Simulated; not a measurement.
`CO[SiH](Cl)C#N` + `F[SiH2][SnH3]` → `N#C[SiH](Cl)[SiH2]F` + `C[O][SnH3]`  (redistribution)

Calculated with an electronic-structure code (gas phase, PBE0-D4/def2-TZVP geometries, no zero-point term in ΔE). CCSD(T)/CBS adds triple-zeta CCSD(T) − MP2 to the extrapolated MP2 energy (def2 sets, frozen cores). def2 core potentials past Kr. For Sn outer-core shells are correlated without core-valence functions, which leaves a few kJ/mol of doubt a bond. Each species was taken in one conformer, which may not be the lowest.

| species | HF/def2-SVP energy (Eh) |
| --- | --- |
| `CO[SiH](Cl)C#N` | -955.50255 |
| `F[SiH2][SnH3]` | -604.48204 |
| `N#C[SiH](Cl)[SiH2]F` | -1230.48794 |
| `C[O][SnH3]` | -329.44413 |

Task: Work out ΔE.

Result: ΔE = (-1230.48794) + (-329.44413) − (-955.50255) − (-604.48204) = 0.05252 Eh = +137.9 kJ/mol. CCSD(T)/CBS gives +127.2 kJ/mol.

Task: What do rigid-rotor, harmonic-oscillator terms from PBE0-D4/def2-TZVP frequencies (298.15 K, 1 bar) make of the CCSD(T)/CBS value? (An estimate is asked.)

Result: The calculation gave: ΔZPE = -3.3 kJ/mol, ΔH = +124.2 kJ/mol, ΔS = 3 J/(mol·K), ΔG = +123.3 kJ/mol. Modes under 50 cm⁻¹ make the entropy rough.

Largest T1 diagnostic among the species: 0.013.

In def2-TZVPP, CCSD(T) changes the Hartree–Fock value by −7.9 kJ/mol (the triples alone add −2.6 kJ/mol) and MP2 changes it by −3.5 kJ/mol. From PBE to PBE0 (25 % exact exchange), in def2-TZVPP and without D4, ΔE moves by +8.8 kJ/mol. Leaving LDA and LC-ωPBE aside and taking each functional with its dispersion term where it has one, the values, not all of them listed here, spread over 22.1 kJ/mol, from revPBE-D4 to BHLYP-D4. LDA lies +15.1 kJ/mol from PBE without D4.

Wall-clock times of runs on species here (8 to 10 atoms): revPBE-D4/def2-TZVPP single point (4 runs), 1.8 to 2.6 s each; PBE0-D4/def2-TZVPP single point (4 runs), 2.5 to 4.2 s each; CCSD(T)/def2-SVP single point (4 runs), 3.4 to 9 s each; CCSD(T)/def2-TZVPP single point (4 runs), 66 s to 4.1 min each. They ran on 2 to 4 threads of Arm Neoverse V1 (where recorded). Some hosts were shared, so the times are rough. The program was a development build.
